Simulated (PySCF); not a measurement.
C2H6ClGe (SMILES [CH3][Ge]([CH3])[Cl]), doublet, at a GFN2-xTB geometry; PySCF with SCAN/6-31G.

Starting point, a job that works:

Input for PySCF:
```python
from pyscf import gto, scf, dft

mol = gto.Mole()
mol.atom = '''
C 
Ge 1 2.055210
C  2 2.055210 1 106.182636
Cl 2 2.167857 3 101.869442 1 -106.275321
H  1 1.084708 2 110.893494 3 -171.269574
H  1 1.084385 5 109.503504 2 121.936485
H  1 1.086107 6 109.873739 5 -120.229996
H  3 1.086144 2 106.778991 1 49.946073
H  3 1.084693 8 109.463818 2 -119.998914
H  3 1.084367 9 109.505087 8 120.480212
'''
mol.basis = '6-31g'
mol.spin = 1
mol.verbose = 4
mol.build()

mf = dft.UKS(mol)
mf.xc = 'scan'
mf.kernel()
```

It converges to -2616.79476 Eh.

Edit:
```diff
 mol.spin = 1
+mol.charge = 1
 mol.build()
```

### Question
What happens when this is run?

### Answer
The charge was typed as 1. The program stops before any SCF cycle: `RuntimeError: Electron number 66 and spin 1 are not consistent`.

Edit:
```diff
 H  1 1.084708 2 110.893494 3 -171.269574
-H  1 1.084385 5 109.503504 2 121.936485
+H  1 1.084385 5 1.911197 2 121.936485
 H  1 1.086107 6 109.873739 5 -120.229996
```

### Question
What does the program do after this edit?

### Answer
The angle in row 6 of the Z-matrix is in radians. The run ends without an error, but with the wrong result: -2603.52422 Eh against -2616.79476 Eh for the correct input (13.27 Eh). Signs: nuclear repulsion 362.75 Eh in place of 349.73 Eh.

Edit:
```diff
 H  1 1.084708 2 110.893494 3 -171.269574
-H  1 1.084385 5 109.503504 2 121.936485
+H  1 1.084385 1 109.503504 2 121.936485
 H  1 1.086107 6 109.873739 5 -120.229996
```

### Question
Predict the outcome of the edited job.

### Answer
Row 6 names one atom for both the bond and the angle. The program stops before any SCF cycle: `numpy.linalg.LinAlgError: A singular matrix detected: slice(s) [0] are singular.`.

Edit:
```diff
 mol.basis = '6-31g'
-mol.spin = 1
+mol.spin = 2
 mol.build()
```

### Question
What does the program do after this edit?

### Answer
spin was given the multiplicity 2S+1, but PySCF reads 2S. The program stops before any SCF cycle: `RuntimeError: Electron number 67 and spin 2 are not consistent`.
